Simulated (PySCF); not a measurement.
## Dipole moment and polarisability of `C=CC[SiH2]S`

Compound: C3H8SSi.
Geometry (GFN2-xTB, Å), atoms numbered from 1 in this order:
```
atom  x, y, z in Å
C1    -1.1289    1.5118    0.6024
C2    -1.1445    0.3319    0.0052
C3    -0.4162   -0.8680    0.4967
Si4    1.1839   -1.1531   -0.5094
S5     2.4052    0.6018   -0.3114
H6    -0.6135    1.6667    1.5373
H7    -1.6488    2.3635    0.1987
H8    -1.6768    0.2040   -0.9287
H9    -1.0455   -1.7521    0.4006
H10   -0.1657   -0.7481    1.5517
H11    1.9661   -2.2506    0.0396
H12    0.8765   -1.3410   -1.9245
H13    1.4037    1.4337   -0.0546
```

Level: CAM-B3LYP/def2-SVPD (PySCF), static field, nuclei fixed, core orbitals frozen in the response. The polarisability tensor in these axes (au):

```
x   86.61 -2.33 -3.29
y   -2.33 91.91  6.13
z   -3.29  6.13 72.43
```

Question: Diagonalise the tensor; give its mean and Δα, where Δα² is half the sum of the squared differences of the eigenvalues.

Answer: Principal values 70.26, 85.78 and 94.91 au; mean 83.65 au = 12.40 Å³ = 13.79 × 10⁻⁴⁰ C²·m²/J; Δα = 21.58 au (26 % of the mean).

Question: What is the dipole moment, and where does it point?

Answer: (-1.83, -0.81, 0.28) D, 2.02 D in size, pointing from the negative to the positive side. Measured along this direction, the outermost atoms are S5 at the negative end and H9 at the positive end.

Question: Find the Langevin capture rate constant for NH4+ (18.034 u) meeting this molecule (104.012 u), k = 2.342 × 10⁻⁹ cm³/s × √(α in Å³ / reduced mass in u).

Answer: The reduced mass is 15.37 u, so k = 2.10 × 10⁻⁹ cm³/s. The formula leaves out the permanent dipole, which adds to the capture rate.

Question: Give the eigenvalues of the traceless quadrupole moment Θ = ½Σq(3rr − r²1), origin at the centre of nuclear charge.

Answer: -5.62, 0.11, 5.52 D·Å. The values depend on the origin, since the dipole doesn't vanish. The electronic extent ⟨r²⟩ about the same centre is 818 bohr², a root-mean-square distance of 2.02 Å for the 56 electrons.

Question: What depolarisation ratio follows for Rayleigh scattering of linearly polarised light, taking the static tensor?

Answer: ρ = 3Δα²/(45ᾱ² + 4Δα²) = 1397.0/(314875 + 1862.7) = 0.00441.

Question: Form Σ f/ω² (atomic units) for the 8 lowest TDDFT singlets, given as eV and f, and set it beside the mean polarisability, which is this sum over all singlets: 6.17, 0.0130; 6.33, 0.0216; 6.61, 0.0851; 6.91, 0.0760; 6.96, 0.0503; 7.24, 0.0390; 7.34, 0.0463; 7.63, 0.0490.

Answer: They add up to 5.85 au, 7.0 % of the 83.65 au; the largest single term is 1.44 au, from the state at 6.61 eV. Terms in order: 0.25, 0.40, 1.44, 1.18, 0.77, 0.55, 0.64, 0.62 au. Higher excitations give the rest. The strengths listed sum to 0.380.

Question: Refractivity n − 1 of an ideal gas of it at 298.15 K and 1 atm, from the electronic α?

Answer: N = p/kT = 2.4615 × 10¹⁹ cm⁻³, so n − 1 = 2π × N × 12.40 × 10⁻²⁴ cm³ = 1917 × 10⁻⁶ at long wavelengths, for an ideal gas.

The structure is a single GFN2-xTB conformer in the gas phase; no vibrational or solvent corrections.

These values come from a run that also computed excited states. The run took 37 s on one thread of an Intel Xeon at 2.70 GHz (shared host), and the process peaked at 0.76 GiB of memory.
